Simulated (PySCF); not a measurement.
## Magnetisability: `CC1=CC(C)=[O]->[Cu](<-[C-]#[N+]C(C)(C)C)[O]1`, C$_{10}$H$_{16}$CuNO$_{2}$

Geometry (Å), atoms numbered from 1 in this order:
```xyz
30

Cu    0.419    0.717    0.009
O     2.292    1.092   -0.006
C     2.766    2.265   -0.007
C     4.275    2.363   -0.021
C     2.028    3.451    0.003
C     0.633    3.520    0.016
C    -0.015    4.886    0.025
O    -0.162    2.535    0.020
H     4.613    3.394   -0.029
H     4.673    1.856    0.856
H     4.658    1.847   -0.900
H     2.575    4.381    0.001
H     0.722    5.682    0.056
H    -0.674    4.964    0.887
H    -0.629    4.994   -0.868
C    -0.483   -0.818    0.009
N    -1.073   -1.824    0.006
C    -1.786   -3.037   -0.001
C    -3.282   -2.714    0.069
C    -1.448   -3.775   -1.300
C    -1.345   -3.852    1.219
H    -3.578   -2.107   -0.783
H    -3.859   -3.635    0.063
H    -3.507   -2.163    0.979
H    -1.986   -4.718   -1.338
H    -0.381   -3.976   -1.355
H    -1.730   -3.174   -2.161
H    -1.564   -3.309    2.135
H    -0.276   -4.044    1.179
H    -1.874   -4.801    1.237
```

Computed, not measured: GIAO B3LYP/def2-SVP (def2-TZVP on Cu) magnetisability, rotational g tensor and spin-rotation constants, non-relativistic, gas phase (PySCF 2.14.0). Geometry: GFN2-xTB.

Q: What are the magnetisability and the molar susceptibility?

A: Isotropic -2214 × 10⁻³⁰ J/T², or -133.4 × 10⁻⁶ cm³/mol; principal values -2356, -2163, -2125 × 10⁻³⁰ J/T², anisotropy 215 × 10⁻³⁰ J/T² (root of half the summed squared differences of the principal values). The susceptibility is in cgs units.

Q: Split it along the inertial axes a, b, c into diamagnetic and paramagnetic parts about the centre of mass, with the quadrupole moment.

A: 
```csv
axis,χ (10⁻⁶ cm³/mol),diamagnetic (10⁻⁶ cm³/mol),paramagnetic (10⁻⁶ cm³/mol),summed x² of all electrons (Å²),quadrupole Θ (D Å)
a,-128.0,-1219.2,1091.2,1225.3,+26.54
b,-130.2,-5445.9,5315.7,229.0,-14.54
c,-141.9,-6169.8,6027.9,58.4,-12.01
```
Anisotropies 2χaa − χbb − χcc = +16.2 and 2χbb − χaa − χcc = +9.4 × 10⁻⁶ cm³/mol. Θ is traceless in Buckingham's convention.

Q: And the rotational g tensor?

A: 
| axis | rotational constant (GHz) | g | nuclear part | electronic part |
| --- | --- | --- | --- | --- |
| a | 1.2230 | -0.0193 | 0.6077 | -0.6270 |
| b | 0.2323 | -0.0008 | 0.5793 | -0.5800 |
| c | 0.2045 | +0.0003 | 0.5794 | -0.5790 |

Asymmetric top; isotopes 12C, 63Cu, 1H, 14N, 16O; no vibrational averaging.

Timing: the PySCF run behind this (30 atoms in its input) needed 4.8 min on one thread of Intel Xeon, with a peak memory of 2 GiB. The host was shared with other jobs, which can slow a run.
